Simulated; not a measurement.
Results of a calculation; reference values are marked as such.
Zr4+, configuration [Kr]. Code: a radial shooting solver on a logarithmic mesh with Libxc functionals. Model: scalar-relativistic Kohn-Sham, PBE, spin-unpolarised, spherical densities, point nucleus.

Local quantities along the radius. ELF = 1/(1 + alpha^2) is the electron localisation function; alpha = (tau - tau_W)/tau_unif compares the Pauli kinetic energy density with that of the uniform gas. tau is taken from the large components.

| r (bohr) | ELF | alpha |
|---|---|---|
| 0.001257 | 1.000 | 0.02105 |
| 0.001429 | 1.000 | 0.02096 |
| 0.001624 | 1.000 | 0.02098 |
| 0.001845 | 1.000 | 0.02110 |
| 0.002114 | 1.000 | 0.02136 |
| 0.002403 | 1.000 | 0.02173 |
| 0.002731 | 1.000 | 0.02225 |
| 0.003104 | 0.999 | 0.02294 |
| 0.003528 | 0.999 | 0.02383 |
| 0.004009 | 0.999 | 0.02496 |
| 0.004557 | 0.999 | 0.02637 |
| 0.005179 | 0.999 | 0.02813 |
| 0.005934 | 0.999 | 0.03049 |
| 0.006744 | 0.999 | 0.03331 |
| 0.007665 | 0.999 | 0.03688 |
| 0.008711 | 0.998 | 0.04144 |
| 0.009901 | 0.998 | 0.04736 |
| 0.01125 | 0.997 | 0.05515 |
| 0.01279 | 0.996 | 0.06556 |
| 0.01454 | 0.994 | 0.07978 |
| 0.01665 | 0.990 | 0.1011 |
| 0.01893 | 0.983 | 0.1299 |
| 0.02151 | 0.971 | 0.1719 |
| 0.02445 | 0.948 | 0.2344 |
| 0.02779 | 0.903 | 0.3284 |
| 0.03158 | 0.820 | 0.4693 |
| 0.0359 | 0.688 | 0.6738 |
| 0.0408 | 0.528 | 0.9460 |
| 0.04674 | 0.385 | 1.264 |
| 0.05312 | 0.314 | 1.478 |
| 0.06038 | 0.312 | 1.485 |
| 0.06862 | 0.376 | 1.288 |
| 0.07799 | 0.494 | 1.012 |
| 0.08864 | 0.625 | 0.7742 |
| 0.1007 | 0.723 | 0.6184 |
| 0.1145 | 0.772 | 0.5442 |
| 0.1312 | 0.767 | 0.5519 |
| 0.1491 | 0.697 | 0.6598 |
| 0.1695 | 0.548 | 0.9079 |
| 0.1926 | 0.372 | 1.299 |
| 0.2189 | 0.277 | 1.617 |
| 0.2488 | 0.301 | 1.523 |
| 0.2828 | 0.438 | 1.132 |
| 0.3214 | 0.614 | 0.7927 |
| 0.3682 | 0.737 | 0.5979 |
| 0.4185 | 0.779 | 0.5327 |
| 0.4756 | 0.763 | 0.5576 |
| 0.5406 | 0.675 | 0.6941 |
| 0.6144 | 0.488 | 1.025 |
| 0.6983 | 0.279 | 1.608 |
| 0.7936 | 0.199 | 2.006 |
| 0.902 | 0.288 | 1.571 |
| 1.033 | 0.568 | 0.8716 |
| 1.175 | 0.782 | 0.5286 |
| 1.335 | 0.855 | 0.4120 |
| 1.517 | 0.855 | 0.4122 |
| 1.724 | 0.802 | 0.4967 |
| 1.96 | 0.678 | 0.6897 |
| 2.228 | 0.460 | 1.083 |
| 2.532 | 0.214 | 1.916 |
| 2.9 | 0.057 | 4.059 |
| 3.297 | 0.011 | 9.588 |
| 3.747 | 0.001 | 26.78 |
| 4.258 | 0.000 | 90.26 |

On this mesh the ELF has minima near r = 0.060, 0.22, 0.79 bohr, which separate the shells, and maxima near 0.11 (0.77), 0.42 (0.78), 1.3 (0.85).

Cost: the run behind this took 0.14 s (wall time) on one thread of Arm Neoverse N1. The host was shared, so the time is rough.
